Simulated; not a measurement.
Reaction (redistribution): `NC[SiH2][SiH2]Cl` + `C[CH]([AlH2])BF` → `C[CH]([AlH2])[SiH2]Cl` + `NC[SiH2]BF`

Calculated with an electronic-structure code (gas phase, PBE0-D4/def2-TZVP geometries, no zero-point term in ΔE). CBS: MP2 limit from def2 TZ/QZ plus the TZ coupled-cluster correction, frozen cores. DFT in def2-TZVPP. One conformer a species, not always the lowest. Close contacts that the SMILES don't draw, and that count in the energies: Cl···Al 2.56 Å in `C[CH]([AlH2])[SiH2]Cl`.

`NC[SiH2][SiH2]Cl`:

Z-matrix (Å, degrees):
```
C
Si 1 1.887
N 1 1.458 2 110.0
H 1 1.095 2 106.9 3 -118.1
H 1 1.101 2 109.2 3 127.3
Si 2 2.340 1 110.3 3 -173.1
H 2 1.491 1 109.5 3 -54.4
H 2 1.488 1 111.3 3 65.5
H 3 1.013 1 111.1 2 -177.6
H 3 1.012 1 110.8 2 63.5
Cl 6 2.071 2 108.3 1 54.9
H 6 1.485 2 112.8 1 173.8
H 6 1.486 2 112.5 1 -63.2
```

`C[CH]([AlH2])BF`:

```xyz
12

C     0.743   -0.078    1.280
C     0.377   -0.105   -0.203
Al   -0.828    1.385   -0.710
B    -0.274   -1.353   -0.785
F    -0.887   -2.232    0.016
H    -0.076   -0.469    1.886
H     0.966    0.926    1.651
H     1.618   -0.701    1.483
H     1.206    0.196   -0.869
H    -1.147    1.682   -2.234
H    -1.362    2.327    0.449
H    -0.337   -1.580   -1.965
```

`C[CH]([AlH2])[SiH2]Cl`:

Z-matrix (Å, degrees):
```
Al
C 1 2.012
Cl 1 2.556 2 83.9
Si 1 2.878 2 39.2 3 -13.5
H 1 1.588 2 118.0 3 -98.9
H 1 1.587 2 116.4 3 100.9
C 2 1.535 1 112.9 3 -107.4
H 2 1.095 1 109.8 3 126.9
H 4 1.481 1 112.2 2 -105.8
H 4 1.484 1 136.2 2 84.8
H 7 1.094 2 112.7 1 176.0
H 7 1.093 2 111.2 1 -63.5
H 7 1.094 2 111.6 1 55.2
```

`NC[SiH2]BF`:

```xyz
12

N    -0.315   -0.301   -2.126
C     0.186    0.387   -0.943
Si   -0.130   -0.626    0.616
B     0.431    0.324    2.326
F     0.934    1.549    2.282
H    -1.312   -0.461   -2.057
H    -0.159    0.247   -2.963
H     1.272    0.501   -1.035
H    -0.214    1.403   -0.793
H    -1.594   -0.918    0.722
H     0.566   -1.943    0.547
H     0.336   -0.161    3.424
```

```tsv
level	ΔE (eV)
ωB97M-V	0.29
SCS-MP2/def2-QZVPP	0.31
```

(1) What does CCSD(T)/CBS give? (Best estimate.)

Largest T1 diagnostic among the species: 0.012.

## Answers

(1) Computed: +0.32 eV. The listed levels differ from it by -0.03, -0.01 eV.

The D4 term adds −0.05 eV with B3LYP and −0.02 eV with PBE0; it sums over pairs of atoms, weighted by their polarisabilities, and B3LYP, whose exchange is more repulsive, gets the larger term. In def2-TZVPP, CCSD(T) changes the Hartree–Fock value by −0.12 eV (the triples alone add −0.02 eV) and MP2 changes it by −0.14 eV.

B3LYP here is the variant with VWN-RPA as its local correlation; programs differ in this.

CCSD(T)/CBS has its own doubt, a few kJ/mol and more with outer-core shells, so smaller differences from it don't rank the levels.

Wall-clock times of runs on species here (12 to 13 atoms): PBE0-D4/def2-TZVPP single point (4 runs), 2.3 to 4 s each; B97M-V/def2-TZVPP single point, 6.5 s; wB97M-V/def2-TZVPP single point (4 runs), 7.5 to 15 s each; PBE0-D4/def2-TZVP relaxation (4 runs), 33 to 41 s each; PBE0-D4/def2-TZVP vibrational analysis, 2.4 min; CCSD(T)/def2-TZVPP single point (4 runs), 93 s to 3.5 min each. They ran on 4 threads of various AMD EPYC, Arm Neoverse and Intel Xeon processors (where recorded). Some hosts were shared, so the times are rough. The program was a development build.
